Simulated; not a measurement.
Cost and result for the atomization energy of `CN1CBC1` (13 atoms, 13 bonds).

Cartesian coordinates in Å:
```
C 1.2556 -0.8559 -0.6027
N -0.0951 -0.3890 -0.4683
C -0.3293 1.0624 -0.5549
B -1.3376 0.9095 0.6394
C -0.7390 -0.5273 0.8490
H 1.6288 -0.6372 -1.6067
H 1.9430 -0.3879 0.1279
H 1.2933 -1.9388 -0.4573
H -0.6203 1.4401 -1.5397
H 0.5431 1.6575 -0.2171
H -2.1729 1.5833 1.1586
H -0.0123 -0.4972 1.6858
H -1.3573 -1.4195 0.9858
```

Total charge 0; spin multiplicity 1. The geometry is a stationary point of PBE0-D4/def2-TZVP. Program: an electronic-structure code. All runs use 4 threads of a server CPU on a shared host. Times are those of one run each, without the atoms' runs, and a repeat can differ threefold. Electronic energies, without spin–orbit coupling; frozen cores. CCSD(T)/CBS adds CCSD(T) − MP2 in def2-TZVPP to the MP2 limit, and its time is that of the two runs behind it. T1 = 0.011. B3LYP takes the VWN-RPA correlation (the form of Gaussian; ORCA's B3LYP/G). HSE06 is the plane-wave form, built on full-range PBE exchange.

CCSD(T)/CBS is a level of theory with its own doubt, some kJ/mol a heavy atom from the limit and from the frozen cores, so smaller differences don't rank the functionals.

```csv
level,functions,wall time
revPBE-D4/def2-TZVPP,267,2.4 s
PBE0-D4/def2-TZVPP,267,2.8 s
HSE06-D4/def2-TZVPP,267,2.9 s
PBE-D4/def2-TZVPP (with forces),267,2.9 s
CAM-B3LYP-D4/def2-TZVPP,267,3.1 s
B3LYP-D4/def2-TZVPP (with forces),267,4.6 s
CCSD(T)/def2-SVP,110,6 s
ωB97X-V/def2-TZVPP,267,7.5 s
B97M-V/def2-TZVPP,267,9.5 s
ωB97M-V/def2-TZVPP (with forces),267,11 s
MP2/def2-QZVPP,525,25 s
CCSD(T)/def2-TZVPP,267,2.7 min
CCSD(T)/CBS(def2),–,3.1 min
```

**Question.** What atomization energy does each give, and how far from CCSD(T)/CBS? (Estimate.)

**Answer.** Computed: 
```
                            level  atomization (kJ/mol)  difference from CCSD(T)/CBS  per bond
             revPBE-D4/def2-TZVPP                4996.0                         31.5       2.4
               PBE0-D4/def2-TZVPP                5036.5                         72.0       5.5
              HSE06-D4/def2-TZVPP                5040.1                         75.6       5.8
  PBE-D4/def2-TZVPP (with forces)                5114.4                        149.9      11.5
          CAM-B3LYP-D4/def2-TZVPP                5024.0                         59.5       4.6
B3LYP-D4/def2-TZVPP (with forces)                5002.7                         38.2       2.9
                 CCSD(T)/def2-SVP                4755.3                       -209.2     -16.1
               ωB97X-V/def2-TZVPP                5005.4                         40.9       3.1
                B97M-V/def2-TZVPP                5000.1                         35.6       2.7
 ωB97M-V/def2-TZVPP (with forces)                5010.2                         45.7       3.5
                   MP2/def2-QZVPP                4985.2                         20.7       1.6
               CCSD(T)/def2-TZVPP                4845.6                       -118.9      -9.1
                CCSD(T)/CBS(def2)                4964.5                          0.0       0.0
```

In def2-TZVPP, CCSD(T) changes the Hartree–Fock value by +1194.2 kJ/mol (the triples alone add +68.4 kJ/mol) and MP2 changes it by +1263.7 kJ/mol; breaking electron pairs costs correlation energy, which Hartree–Fock lacks. From PBE to PBE0 (25 % exact exchange), in def2-TZVPP and without D4, the atomization energy moves by −74.0 kJ/mol: exact exchange takes away binding that semilocal exchange gives to molecules. The D4 term adds +37.6 kJ/mol with B3LYP and +19.6 kJ/mol with PBE0; it sums over pairs of atoms, weighted by their polarisabilities, and B3LYP, whose exchange is more repulsive, gets the larger term.
